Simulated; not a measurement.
Computed with an electronic-structure code on PBE0-D4/def2-TZVP structures; ΔE is electronic, products minus reactants. CCSD(T)/CBS adds triple-zeta CCSD(T) − MP2 to the extrapolated MP2 energy (def2 sets, frozen cores). DFT in def2-TZVPP. def2 core potentials past Kr. For Sn outer-core shells are correlated without core-valence functions, which leaves a few kJ/mol of doubt a bond. One conformer a species, not always the lowest.

Reaction (substitution at a C–C bond): `Cc1ccc(O)c(O)c1` + `C[O][Sn]([CH3])([F])[SH]` → `C[O][Sn]([CH3])([F])[S]C` + `Oc1ccccc1O`

Task: Is it downhill or uphill in electronic energy at CCSD(T)/CBS, and by how much? (Estimate.)

Result: Computed: Uphill: ΔE = +24.2 kJ/mol.

Task: What do these levels give: ωB97X-V, B2PLYP, HF/def2-TZVPP, SCS-MP2/def2-QZVPP, HF/CBS(def2), MP2/CBS(def2)? (Best estimate.)

Result: Computed: ωB97X-V 26.5, B2PLYP 26.6, HF/def2-TZVPP 27.3, SCS-MP2/def2-QZVPP 25.3, HF/CBS(def2) 27.0, MP2/CBS(def2) 24.8 kJ/mol.

Largest T1 diagnostic among the species: 0.013.

Wall-clock times of runs on species here: PBE0-D4/def2-TZVP vibrational analysis (2 runs), 1.9 to 4.2 min each. They ran on one NVIDIA H100 GPU, with 2 to 3 threads of AMD EPYC 7R13 (where recorded). Some shared hosts and GPUs; development build.
